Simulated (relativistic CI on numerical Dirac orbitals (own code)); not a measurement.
## Radial parameters of Ds91+

Computed by Dirac-Coulomb-Breit CI, KLI orbitals optimised for each configuration, QED by a radiative potential, unscaled Slater integrals (own radial code, finite nucleus).

Slater integrals F^k, G^k are unscaled and averaged over j, outside the closed core [Ne]; ζ comes from projecting the Hamiltonian with its Breit term on Σ l·s of the shell.

- 3s2.3p6.3d: ζ(3d) = 1.554e+06 cm⁻¹; <r>(3d) = 0.1022, <r^2>(3d) = 0.01209 (bohr units).
- 3s2.3p5.3d2: ζ(3p) = 1.4096e+07, F^2(3d,3d) = 998510, F^4(3d,3d) = 645330, F^2(3p,3d) = 870880, G^1(3p,3d) = 923510, G^3(3p,3d) = 613780, ζ(3d) = 1.5476e+06 cm⁻¹; <r>(3p) = 0.1105, <r^2>(3p) = 0.01437, <r>(3d) = 0.1023, <r^2>(3d) = 0.0121 (bohr units).
- 3s.3p6.3d2: F^2(3d,3d) = 998460, F^4(3d,3d) = 645290, G^2(3s,3d) = 788470, ζ(3d) = 1.5533e+06 cm⁻¹; <r>(3s) = 0.1056, <r^2>(3s) = 0.01291, <r>(3d) = 0.1023, <r^2>(3d) = 0.01211 (bohr units).

(1) Give the Racah parameters of the d shell in 3s2.3p5.3d2.

Averages of the first 10 configurations, taken without configuration mixing, which lowers the lowest level and can move excited configurations by several eV; other configurations of the list can lie among them:

```json
{"Configuration": "3s2.3p6.3d", "Parity": "even", "States": "10", "Average energy above the lowest level (eV)": "290.8"}
{"Configuration": "3s2.3p5.3d2", "Parity": "odd", "States": "270", "Average energy above the lowest level (eV)": "1909.3"}
{"Configuration": "3s.3p6.3d2", "Parity": "even", "States": "90", "Average energy above the lowest level (eV)": "4074.2"}
{"Configuration": "3s2.3p6.4s", "Parity": "even", "States": "2", "Average energy above the lowest level (eV)": "5047.7"}
{"Configuration": "3s2.3p6.4p", "Parity": "odd", "States": "6", "Average energy above the lowest level (eV)": "5889.6"}
{"Configuration": "3s2.3p6.4d", "Parity": "even", "States": "10", "Average energy above the lowest level (eV)": "6546.3"}
{"Configuration": "3s2.3p5.3d.4s", "Parity": "odd", "States": "120", "Average energy above the lowest level (eV)": "6651.5"}
{"Configuration": "3s2.3p6.4f", "Parity": "odd", "States": "14", "Average energy above the lowest level (eV)": "6832.7"}
{"Configuration": "3s2.3p5.3d.4p", "Parity": "even", "States": "360", "Average energy above the lowest level (eV)": "7494.0"}
{"Configuration": "3p6.3d3", "Parity": "even", "States": "120", "Average energy above the lowest level (eV)": "7877.6"}
```

Results:

(1) B = F²/49 − 5F⁴/441 = 13061 cm⁻¹ and C = 35F⁴/441 = 51217 cm⁻¹.

Time and hardware: the calculation behind this took 0.47 s of wall time on one thread of Arm Neoverse V2. The host was shared with other jobs.
